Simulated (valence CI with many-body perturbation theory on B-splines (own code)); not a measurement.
**Pa⁵⁸⁺: calculated level list**

Computed by valence CI with perturbative core correlation (CI+MBPT): five valence electrons over a frozen Dirac-Fock core [Ar] 3d10, radial functions for each j: 9 s, 9 p, 8 d, 6 f, 3 g, 1 h, with the one-electron correlation potential Σ1, the two-electron term Σ2, the three-electron term Σ3, Breit, model QED; selected CI, second order for the rest, scaled by the run's own slope (own B-spline code, finite nucleus).

The last digits are not significant, and no measured levels were compared; by estimate large intervals hold to a few tenths of a per cent, small ones and those within an open d or f shell to about a per cent. Among the levels kept, up to 620 cm⁻¹ of a level comes from second order outside the variational space, and about a tenth of that is noise between levels of different J, which matters for small intervals.

Levels 1 to 34 of 34, with energies above the lowest level, (4s^2 4p1/2^2 4p3/2) J=3/2. "Leading %" is the weight of the configuration and term that name the level; weights of strongly mixed levels are sums over their largest components and can fall short, so below about 35 % the name and the second component can differ from the true leading terms, or belong to a minority configuration. In the jj column 3d3/2^4 stands for four electrons in 3d with j = 3/2.

| No. | Configuration | Term | J | E (Ry) | Leading % | Second component | Leading jj |
| --- | --- | --- | --- | --- | --- | --- | --- |
| 1 | 4s2.4p3 | 2P° | 3/2 | 0.000 | 49 | 27 % 4s2.4p3 2D° | 4s^2 4p1/2^2 4p3/2 (100 %) |
| 2 | 4s2.4p2.4d | 2D | 3/2 | 15.899 | 42 | 33 % 4s2.4p2.4d 4F | 4s^2 4p1/2^2 4d3/2 (99 %) |
| 3 | 4s2.4p3 | 4S° | 3/2 | 20.797 | 55 | 44 % 4s2.4p3 2D° | 4s^2 4p1/2 4p3/2^2 (99 %) |
| 4 | 4s2.4p2.4d | 2D | 5/2 | 21.024 | 34 | 20 % 4s2.4p2.4d 4D | 4s^2 4p1/2^2 4d5/2 (99 %) |
| 5 | 4s2.4p3 | 2D° | 5/2 | 21.322 | 99 |  | 4s^2 4p1/2 4p3/2^2 (99 %) |
| 6 | 4s2.4p3 | 2P° | 1/2 | 22.007 | 99 |  | 4s^2 4p1/2 4p3/2^2 (99 %) |
| 7 | 4s.4p4 | 4P | 5/2 | 31.531 | 67 | 29 % 4s.4p4 2D | 4s 4p1/2^2 4p3/2^2 (96 %) |
| 8 | 4s.4p4 | 2S | 1/2 | 33.047 | 61 | 25 % 4s.4p4 4P | 4s 4p1/2^2 4p3/2^2 (94 %) |
| 9 | 4s.4p4 | 2P | 3/2 | 33.191 | 45 | 32 % 4s.4p4 2D | 4s 4p1/2^2 4p3/2^2 (90 %) |
| 10 | 4s2.4p2.4d | 4F | 5/2 | 36.589 | 46 | 45 % 4s2.4p2.4d 2F | 4s^2 4p1/2 4p3/2 4d3/2 (99 %) |
| 11 | 4s2.4p2.4d | 4F | 3/2 | 36.672 | 39 | 27 % 4s2.4p2.4d 4D | 4s^2 4p1/2 4p3/2 4d3/2 (98 %) |
| 12 | 4s2.4p2.4d | 4D | 1/2 | 36.676 | 80 | 15 % 4s2.4p2.4d 2P | 4s^2 4p1/2 4p3/2 4d3/2 (99 %) |
| 13 | 4s2.4p2.4d | 2G | 7/2 | 37.142 | 54 | 25 % 4s2.4p2.4d 2F | 4s^2 4p1/2 4p3/2 4d3/2 (98 %) |
| 14 | 4s2.4p2.4f | 2F° | 5/2 | 38.478 | 40 | 30 % 4s2.4p2.4f 4G° | 4s^2 4p1/2^2 4f5/2 (98 %) |
| 15 | 4s2.4p2.4d | 2D | 5/2 | 38.601 | 37 | 24 % 4s2.4p2.4d 2F | 4s^2 4p1/2 4p3/2 4d3/2 (96 %) |
| 16 | 4s2.4p2.4d | 2D | 3/2 | 38.806 | 35 | 26 % 4s2.4p2.4d 2P | 4s^2 4p1/2 4p3/2 4d3/2 (91 %) |
| 17 | 4s2.4p2.4d | 2P | 1/2 | 38.888 | 38 | 34 % 4s2.4p2.4d 4P | 4s^2 4p1/2 4p3/2 4d3/2 (95 %) |
| 18 | 4s2.4p2.4f | 2F° | 7/2 | 40.027 | 36 | 17 % 4s2.4p2.4f 4F° | 4s^2 4p1/2^2 4f7/2 (98 %) |
| 19 | 4s2.4p2.4d | 4D | 7/2 | 40.980 | 48 | 36 % 4s2.4p2.4d 4F | 4s^2 4p1/2 4p3/2 4d5/2 (100 %) |
| 20 | 4s2.4p2.4d | 2G | 9/2 | 41.584 | 64 | 36 % 4s2.4p2.4d 4F | 4s^2 4p1/2 4p3/2 4d5/2 (99 %) |
| 21 | 4s2.4p2.4d | 2P | 3/2 | 41.642 | 47 | 24 % 4s2.4p2.4d 4P | 4s^2 4p1/2 4p3/2 4d5/2 (98 %) |
| 22 | 4s2.4p2.4d | 2F | 5/2 | 41.836 | 37 | 27 % 4s2.4p2.4d 2D | 4s^2 4p1/2 4p3/2 4d5/2 (98 %) |
| 23 | 4s2.4p2.4d | 4P | 5/2 | 42.833 | 39 | 38 % 4s2.4p2.4d 2D | 4s^2 4p1/2 4p3/2 4d5/2 (96 %) |
| 24 | 4s2.4p3 | 2P° | 3/2 | 42.899 | 51 | 28 % 4s2.4p3 2D° | 4s^2 4p3/2^3 (99 %) |
| 25 | 4s2.4p2.4d | 2F | 7/2 | 42.953 | 64 | 17 % 4s2.4p2.4d 4F | 4s^2 4p1/2 4p3/2 4d5/2 (97 %) |
| 26 | 4s2.4p2.4d | 2D | 3/2 | 43.210 | 60 | 22 % 4s2.4p2.4d 2P | 4s^2 4p1/2 4p3/2 4d5/2 (98 %) |
| 27 | 4s2.4p2.4d | 2P | 1/2 | 43.354 | 56 | 37 % 4s2.4p2.4d 2S | 4s^2 4p1/2 4p3/2 4d5/2 (97 %) |
| 28 | 4s.4p3.4d | 4D° | 5/2 | 47.201 | 29 | 18 % 4s.4p3.4d 6D° | 4s 4p1/2^2 4p3/2 4d3/2 (97 %) |
| 29 | 4s.4p3.4d | 4D° | 3/2 | 47.264 | 28 | 22 % 4s.4p3.4d 6D° | 4s 4p1/2^2 4p3/2 4d3/2 (98 %) |
| 30 | 4s.4p3.4d | 4P° | 1/2 | 47.291 | 47 | 27 % 4s.4p3.4d 6D° | 4s 4p1/2^2 4p3/2 4d3/2 (98 %) |
| 31 | 4s.4p3.4d | 4F° | 7/2 | 47.732 | 23 | 17 % 4s.4p3.4d 2F° | 4s 4p1/2^2 4p3/2 4d3/2 (94 %) |
| 32 | 4s.4p3.4d | 2D° | 3/2 | 48.640 | 32 | 13 % 4s.4p3.4d 4D° | 4s 4p1/2^2 4p3/2 4d3/2 (90 %) |
| 33 | 4s.4p3.4d | 2F° | 5/2 | 49.227 | 34 | 22 % 4s.4p3.4d 4G° | 4s 4p1/2^2 4p3/2 4d3/2 (94 %) |
| 34 | 4s.4p3.4d | 4D° | 1/2 | 49.249 | 46 | 28 % 4s.4p3.4d 2P° | 4s 4p1/2^2 4p3/2 4d3/2 (95 %) |

The ionisation energy to 4s2.4p2 3P_0 of the next ion comes out as 3711.5 eV (NIST: 3709 ± 6 eV (theoretical)). All 34 levels together are meant to be complete up to 49.641 Ry.

Time and hardware: the calculation behind this took 72 s of wall time on one thread of Arm Neoverse V1. The host was shared with other jobs.
